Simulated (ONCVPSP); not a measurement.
## PBEsol ONCV dataset for Al (Z = 13), scalar-relativistic all-electron reference.

| Item | Value |
| --- | --- |
| Element | Al |
| Generator | ONCVPSP 4.0.1 |
| Type | optimised norm-conserving Vanderbilt (ONCV) |
| Functional | PBEsol |
| Relativity | scalar-relativistic |
| Frozen core | [Ne] |
| Valence charge | 3 |
| Reference configuration | 3s1.75 3p1.25 |
| Partial waves | 3s: rc 1.95 bohr, ncon 4, nbas 7, qcut 3.4 1/bohr, 2 projectors, debl 3.6 Ha; 3p: rc 2.90 bohr, ncon 4, nbas 7, qcut 3.3 1/bohr, 1 projector; d scattering state at 0.22 Ha: rc 2.70 bohr, ncon 4, nbas 8, qcut 3.4 1/bohr, 2 projectors, debl 2.6 Ha |
| Local potential | polynomial inside 1.85 bohr (lpopt 2, dvloc0 0 Ha) |
| Core correction | Teter function, fcfact 5.5, rcfact 1.2 |

All-electron outer shells of the reference configuration (PBEsol, scalar-relativistic, ld1.x):

```csv
shell,level (eV),outermost node (bohr),outermost maximum (bohr)
2s,-108.32,0.16,0.50
2p,-70.01,–,0.43
3s,-7.93,0.80,2.09
3p,-2.86,0.82,2.64
```

Results:

* Cutoffs needed: 5.6 Ha and 19 Ha (the cutoffs (Ha) at which the residual kinetic energy of the hardest occupied pseudo-wave falls to 1 and 0.1 mHa per electron) The cutoffs count occupied waves only; projector 2 of the d channel, the hardest unoccupied one, needs 38 Ha at the loose tolerance.
* Ghost test: no bound ghost flagged; no localised positive-energy state flagged
* Largest excitation error: -6.7 meV (all-electron minus pseudo) for 3s1 3p0, out of 4 test configurations
* rms error of d²Exc/dni dnj: 1.76 mHa without and 0.06 mHa with the model core

Generation and tests took about 4 s on one core of a shared server CPU.
